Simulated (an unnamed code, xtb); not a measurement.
Molecule: PH₅, net charge 0, singlet state. SMILES: [H][P@TB3]([H])([H])([H])[H]

Atoms: P1, H2, H3, H4, H5, H6. Bonds: P1-H2, P1-H3, P1-H4, P1-H5, P1-H6.

Optimised bond lengths (Å) and angles (degrees) at several levels: GFN2-xTB with xtb; HF/def2-TZVP with the unnamed code; SVWN5/def2-TZVP with the unnamed code; PBE/def2-TZVP with the unnamed code; r2SCAN/def2-TZVP with the unnamed code.

```json
[
 {"coordinate": "P1-H2", "GFN2-xTB": "1.487", "HF/def2-TZVP": "1.468", "SVWN5/def2-TZVP": "1.494", "PBE/def2-TZVP": "1.492", "r2SCAN/def2-TZVP": "1.483"},
 {"coordinate": "P1-H4", "GFN2-xTB": "1.383", "HF/def2-TZVP": "1.407", "SVWN5/def2-TZVP": "1.442", "PBE/def2-TZVP": "1.440", "r2SCAN/def2-TZVP": "1.428"},
 {"coordinate": "H2-P1-H3", "GFN2-xTB": "180.0", "HF/def2-TZVP": "180.0", "SVWN5/def2-TZVP": "180.0", "PBE/def2-TZVP": "180.0", "r2SCAN/def2-TZVP": "180.0"},
 {"coordinate": "H2-P1-H4", "GFN2-xTB": "90.0", "HF/def2-TZVP": "90.0", "SVWN5/def2-TZVP": "90.0", "PBE/def2-TZVP": "90.0", "r2SCAN/def2-TZVP": "90.0"},
 {"coordinate": "H4-P1-H5", "GFN2-xTB": "120.0", "HF/def2-TZVP": "120.0", "SVWN5/def2-TZVP": "120.0", "PBE/def2-TZVP": "120.0", "r2SCAN/def2-TZVP": "120.0"}
]
```
